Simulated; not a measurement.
Results at the PBE0-D4/def2-TZVP geometry: size of the dipole moment (B3LYP/def2-TZVPP) 3.05 D; HOMO–LUMO gap (ωB97M-V/def2-TZVPP) 12.31 eV; size of the dipole moment (ωB97M-V/def2-TZVPP) 3.05 D.

Problem. Which molecule gave them?
A. `F[C@@H]1CC[C@H]1F`
B. `C=C(F)C=C(F)F`
C. `FC1C=CC1(F)F`
D. `C=CCF`

Solution. C. The others give `C=C(F)C=C(F)F`: 1.79, 10.26, 1.73; `F[C@@H]1CC[C@H]1F`: 2.33, 13.91, 2.32; `C=CCF`: 1.70, 12.26, 1.69.

B3LYP here is the variant with VWN-RPA as its local correlation; programs differ in this.

Wall-clock times of runs on species here: PBE0-D4/def2-TZVP vibrational analysis (4 runs), 68 s to 3 min each. They ran on 2 to 4 threads of various AMD EPYC, Arm Neoverse and Intel Xeon processors. Shared hosts; development build.
